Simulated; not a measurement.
The aim was a calculation of F5V, charge -1, doublet, at a GFN2-xTB geometry (such geometries of metal compounds can be far from the true shape) (the multiplicity is a formal guess) (a gas-phase anion, which may not be bound at this level) with CAM-B3LYP/3-21G run with an electronic-structure code.

The input:
Input:
```yaml
crystal:
  periodic: [true, true, true]
  atoms:
    - {symbol: V, position_ang: [-0.04400131, 0.01663106, 0.05716659]}
    - {symbol: F, position_ang: [1.15069488, -0.70721391, 1.22506816]}
    - {symbol: F, position_ang: [-1.27335509, 0.75357547, -1.06570778]}
    - {symbol: F, position_ang: [0.30892726, 1.53062156, 0.64915148]}
    - {symbol: F, position_ang: [1.02144574, -0.38607311, -1.32706432]}
    - {symbol: F, position_ang: [-1.09526499, -1.23341159, 0.37246005]}
basis:
  gaussian:
    orbitals: 3-21G.json
hamiltonian:
  xc: cam_b3lyp
total_charge: -1
magnetization: {spin_polarized: true, initial_magnetization: 1}
```
The basis file holds 3-21G in the JSON format of the Basis Set Exchange.

The log (banner, timings and long lists left out):

```
Error: YAML parse error: error: line 2 column 3: crystal: missing field `lattice` (a structure is typed as `lattice` and `atoms`, a molecule's as `atoms` in Å alone, or read from a run's directory, `checkpoint`)
 --> <input>:2:3
  |
1 | crystal:
2 |   periodic: [true, true, true]
  |   ^ crystal: missing field `lattice` (a structure is typed as `lattice` and `atoms`, a molecule's as `atoms` in Å alone, or read from a run's directory, `checkpoint`)
3 |   atoms:
4 |     - {symbol: V, position_ang: [-0.04400131, 0.01663106, 0.0571665…
  |
```

Question: What went wrong, and how is it mended?

Answer: periodic was left true beside a Gaussian basis. The program stops before any SCF cycle: `Error: YAML parse error: error: line 2 column 3: crystal: missing field 'lattice' (a structure is typed as 'lattice' and 'atoms', a molecule's as 'atoms' in Å alone, or read from a run's directory, 'checkpoint')`. Mend: periodic: [false, false, false].
```diff
 crystal:
-  periodic: [true, true, true]
+  periodic: [false, false, false]
   atoms:
```
The mended run converges to -1436.23041 Eh.
